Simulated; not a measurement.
Reactions of CF3NSi, SMILES `N#C[Si](F)(F)F`.

Gas-phase electronic energies from the program, PBE0-D4/def2-TZVP geometries. CCSD(T)/CBS is the MP2 limit (def2-TZVPP, def2-QZVPP) plus CCSD(T) − MP2 in def2-TZVPP, frozen cores. This one scheme is used for every species. Functionals use def2-TZVPP. def2 core potentials past Kr. For Ge, Se, Sn outer-core shells are correlated without core-valence functions, which leaves a few kJ/mol of doubt a bond. Scalar relativity is left out up to krypton. One conformer a species, not always the lowest.

```csv
reaction,ωB97M-V (kJ/mol)
`N#C[Si](F)(F)F` + `CB(O)[SiH3]` → `C[Si](F)(F)C#N` + `OB(F)[SiH3]`,-19
`N#C[Si](F)(F)F` + `[CH3][Al]([CH3])[OH]` → `O[Si](F)(F)F` + `[CH3][Al]([CH3])[C]#N`,-34
`N#C[Si](F)(F)F` + H₂O → `O[Si](F)(F)F` + `C#N`,-93
`N#C[Si](F)(F)F` + `C=C[Se][GeH3]` → `C=C[Se][Si](F)(F)F` + `N#[C][GeH3]`,-3
`N#C[Si](F)(F)F` + `C[O][AlH2]` → `N#C[SiH](F)F` + `C[O][AlH][F]`,-43
`N#C[Si](F)(F)F` + `BCl` → `F[Si](F)(F)BCl` + `C#N`,48
`N#C[Si](F)(F)F` + `N#[C][SnH2][F]` → `N#C[Si](F)(F)C#N` + `[F][SnH2][F]`,90
`N#C[Si](F)(F)F` + `OCS` → `N#CC(O)S` + `F[SiH](F)F`,36
`N#C[Si](F)(F)F` + `C[SiH2]S[SiH2]Cl` → `F[Si](F)(F)[SiH2]Cl` + `C[SiH2]SC#N`,135
`N#C[Si](F)(F)F` + tert-butylamine → `CC(C)(C)N[Si](F)(F)F` + `C#N`,-59
```

Question: Give the CCSD(T)/CBS values in the same order. (Estimate.)

Answer: The calculation gave: -12, -33, -91, 0, -45, 47, 92, 39, 138, -56 kJ/mol.

Largest T1 diagnostic: 0.014, for `N#[C][SnH2][F]`.

Wall-clock times of runs on species here (3 to 19 atoms): PBE0-D4/def2-TZVPP single point (28 runs), 0.2 to 16 s each on 2 to 5 threads, plus one NVIDIA H100 GPU for 2 of the runs; PBE0-D4/def2-TZVP vibrational analysis (24 runs), 0.8 s to 5.1 min each on 2 to 4 threads. They ran on various AMD EPYC, Arm Neoverse and Intel Xeon processors (where recorded). Some hosts and some GPUs were shared, and the program was a development build.
